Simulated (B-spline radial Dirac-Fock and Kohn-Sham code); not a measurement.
# Electron momentum distribution of Sg⁷⁸⁺: Compton profiles

System: the Sg⁷⁸⁺ ion, configuration [Ar] 3d10 (predicted ground configuration).

Model: the impulse approximation on Dirac-Fock densities. Program: a radial finite-basis atomic code. pz is in atomic units of momentum; subshell profiles are per electron, for a selection of subshells; open shells are spread over both j values by their weights.

```
 pz   J total   J 2p3/2   J 3p3/2   J 3d3/2   J 3d5/2
  0    0.5897    0.0128    0.0303    0.0195    0.0203
1.3    0.5880    0.0128    0.0303    0.0195    0.0203
1.8    0.5864    0.0128    0.0303    0.0195    0.0203
2.6    0.5828    0.0128    0.0303    0.0195    0.0203
3.7    0.5757    0.0128    0.0301    0.0195    0.0203
5.3    0.5607    0.0128    0.0295    0.0195    0.0203
7.6    0.5295    0.0128    0.0275    0.0194    0.0202
 11    0.4653    0.0126    0.0218    0.0188    0.0195
 16    0.3526    0.0120    0.0115    0.0162    0.0165
 23    0.2177    0.0103   0.00314    0.0104    0.0101
 32    0.1171   0.00744   0.00149   0.00441   0.00395
 46   0.05067   0.00364   0.00122  0.000951  0.000757
 66   0.01991   0.00112  0.000448  0.000121  8.20e-05
 95  0.007748  0.000217  8.58e-05  1.05e-05  5.70e-06
```

J(0) = 0.5897. The 3d5/2 subshell gives the largest part, 21 %.

Mean momentum ⟨p⟩ by subshell (a.u.): 1s1/2 152, 2s1/2 53.7, 2p1/2 68.7, 2p3/2 49.1, 3s1/2 26.3, 3p1/2 31.1, 3p3/2 25.5, 3d3/2 30.3, 3d5/2 28.9.

Values without a named source are computed, but for edge energies of neutral atoms, which are taken from tables.
